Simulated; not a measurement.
The gradient vanishes at this geometry of FeH3.

```xyz
4

Fe    -0.0009    -0.0013     0.4858
H      1.3539     0.0096    -0.1592
H     -0.6840     1.1679    -0.1605
H     -0.6689    -1.1763    -0.1660
```
Charge 0, spin multiplicity 2.

Q: Is this stationary point a minimum or a saddle point for B3LYP (VWN5)/def2-TZVP, unrestricted? Give the evidence from the Hessian.

A: Minimum. Modes (cm⁻¹): 624, 624, 720, 1915, 1915, 1916. At this level the state lies 33.1 kcal/mol above the end found at multiplicity 4, which is a different structure: there two H atoms bond to each other, giving the dihydrogen complex HFe(H2). For the doublet, <S²> is 0.88 against 0.75 for a pure state.
